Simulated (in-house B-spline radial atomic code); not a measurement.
Binding energies in the californium ion Cf³⁺

NIST's tabulated ground configuration is [Rn] 5f9; each binding energy is the energy of the ion with one electron taken from that subshell, relaxed, less that of the parent. All numbers are computed (Dirac-Hartree-Fock, average of configuration; Fermi nucleus of rms radius 5.84348 fm) with an all-electron radial atomic-structure program (B-spline basis), not measured. Energies include first-order Breit, QED and recoil terms.

```tsv
subshell	X-ray name	binding energy (eV)	-ε (eV)	relaxation (eV)
1s	K	134972	136005.0	111.6
2s	L1	26056.2	26256.0	67.2
2p1/2	L2	25144.6	25351.9	73.5
2p3/2	L3	19942.4	20080.6	66.0
3s	M1	6805.4	6873.0	38.9
3p1/2	M2	6391.3	6460.2	40.7
3p3/2	M3	5163.1	5214.2	36.5
3d3/2	M4	4523.1	4574.1	40.5
3d5/2	M5	4286.2	4332.7	39.2
4s	N1	1857.9	1884.2	19.1
4p1/2	N2	1666.9	1693.1	19.3
4d3/2	N4	1032.9	1052.2	17.6
4d5/2	N5	973.1	991.0	16.9
5s	O1	458.4	468.4	8.2
5p1/2	O2	379	388.4	7.8
5p3/2	O3	295.8	303.0	6.6
5d3/2	O4	177.2	183.1	5.7
5d5/2	O5	164.6	170.0	5.3
6s	P1	93.9	95.79	1.53
6p1/2	P2	67.77	69.33	1.30
6p3/2	P3	53.18	54.07	0.81
5f	-	37.42	40.15	2.88
```

Relaxation = -ε minus the binding energy without Breit, QED and recoil terms.

Emission lines follow as differences of binding energies, with λ = 12398.42 eV·Å / E:

```tsv
line	holes	energy (eV)	wavelength (Å)
K-L3	1s → 2p3/2	115029.3	0.10778
K-L2	1s → 2p1/2	109827.1	0.11289
K-M3	1s → 3p3/2	129808.6	0.095513
L3-M5	2p3/2 → 3d5/2	15656.2	0.79192
L2-M4	2p1/2 → 3d3/2	20621.5	0.60124
L1-M3	2s → 3p3/2	20893.1	0.59342
L3-M1	2p3/2 → 3s	13137.0	0.94378
L2-N4	2p1/2 → 4d3/2	24111.7	0.51421
```

Problem. What screening constant σ does Moseley's law, E = (3/4)·13.6057 eV·(Z - σ)², need for K-L3?

Solution. σ = -8.17.

Moseley's non-relativistic formula needs a falling, then negative, screening constant for heavy elements, because relativity binds the 1s electron more strongly than the formula allows.

Problem. What does it cost to remove both a 5s and a 5p1/2 electron?

Solution. 858.26 eV, which is 20.77 eV more than the two single binding energies together.

Problem. What does it cost to remove both a 1s and a 5p1/2 electron?

Solution. 135380 eV, which is 33.73 eV more than the two single binding energies together.

Problem. What does it cost to remove both a 4s and a 4d3/2 electron?

Solution. 2931.9 eV, which is 41.05 eV more than the two single binding energies together.

Cost: 39 timed runs behind this needed 1.1 to 1.7 s of wall time each (median 1.2 s), on one thread (processor not recorded).
